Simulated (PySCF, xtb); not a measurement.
In(H)(OMe)2 (C2H7InO2), SMILES C[O][InH][O]C.

GFN2-xTB run with xtb at its own geometry gives an orbital gap of 3.04 eV and a dipole moment of 1.93 D.

The structure is a stationary point at r2SCAN-D4/def2-SVP. The structure was generated by enumeration; whether it is a known compound was not checked. The def2 effective core potentials stand for the cores of In; spin–orbit coupling is left out. Other conformers were not sampled.

What does M06-2X/def2-TZVP run with PySCF give? (Estimate from the structure and the level; the computed values follow.)

gap 8.00 eV (levels -8.82 and -0.81 eV), dipole 2.18 D.
